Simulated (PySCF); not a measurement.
H3S (SMILES [SH3+]), charge +1, singlet, geometry from GFN2-xTB; PySCF with CCSD/cc-pVDZ.

This input is right and runs as meant.

Input for PySCF:
```python
from pyscf import gto, scf, cc

mol = gto.M(
    atom='''
S 
H  1 1.355193
H  1 1.355193 2 93.723638
H  1 1.355193 3 93.723638 2 93.982666
''',
    basis='cc-pvdz',
    charge=1,
    verbose=4,
)

mf = scf.RHF(mol)
mf.kernel()

mycc = cc.CCSD(mf)
mycc.kernel()
print('E(CCSD) = %.10f' % mycc.e_tot)
```

It converges to -399.15290 Eh.

Edit:
```diff
     charge=1,
+    spin=1,
 )
```

Question: Predict the outcome of the edited job.

Answer: spin was given the multiplicity 2S+1, but PySCF reads 2S. The program stops before any SCF cycle: `RuntimeError: Electron number 18 and spin 1 are not consistent`.

Edit:
```diff
 mf = scf.RHF(mol)
+mf.max_cycles = 200
+mf.conv_tol = 1e-2
 mf.kernel()
```

Question: Predict the outcome of the edited job.

Answer: mf.max_cycles is no attribute (max_cycle is), and conv_tol is loose. The run ends without an error and gives nearly the same energy, 24.3 µEh from the correct input's -399.15290 Eh.

Edit:
```diff
     charge=1,
+    max_memory=4,
 )
```

Question: Predict the outcome of the edited job.

Answer: max_memory was typed in GB, but PySCF reads MB. The program accepts it and gives the same energy as the correct input, -399.15290 Eh, so here the slip does no harm.

Edit:
```diff
 H  1 1.355193 2 93.723638
-H  1 1.355193 3 93.723638 2 93.982666
+H  1 93.723638 3 1.355193 2 93.982666
 ''',
```

Question: What happens when this is run?

Answer: Distance and angle are swapped in row 4. The run doesn't converge: `SCF not converged.`.

Edit:
```diff
 H  1 1.355193 2 93.723638
-H  1 1.355193 3 93.723638 2 93.982666
+H  1 1.355193 1 93.723638 2 93.982666
 ''',
```

Question: Predict the outcome of the edited job.

Answer: Row 4 names one atom for both the bond and the angle. The program stops before any SCF cycle: `numpy.linalg.LinAlgError: A singular matrix detected: slice(s) [0] are singular.`.
